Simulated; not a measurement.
(CuMe)2 ring (C2H6Cu2). The state is a singlet with charge 0. Geometry PBE0-D4/def2-SVP, basis def2-TZVP.

```csv
run,HOMO (eV),LUMO (eV)
A,-4.83,-1.69
B,-4.10,-1.97
C,-7.97,1.12
D,-6.59,-0.54
E,-5.23,-1.33
F,-6.35,-0.62
```

HSE06 is defined as in plane-wave codes, on full-range PBE exchange.

The runs used BHLYP, CAM-B3LYP, HF, HSE06, PBE0, r2SCAN. Estimate which is which.

A HSE06 (range-separated); B r2SCAN (0 % exact exchange); C HF (100 % exact exchange); D CAM-B3LYP (range-separated); E PBE0 (25 % exact exchange); F BHLYP (50 % exact exchange). Exact exchange lowers occupied and raises empty levels; among semilocal functionals meta-GGAs tend to open the gap a little, and such runs are hard to tell apart. The gap grows from 2.13 eV (r2SCAN) to 9.09 eV (HF).

Time and hardware: 6 timed runs behind this (inputs of 10 atoms) took 2.3 to 5.5 s of wall time each (median 3.6 s), on 4 threads of Arm Neoverse V2. The hosts were shared with other jobs. The program was a development build.
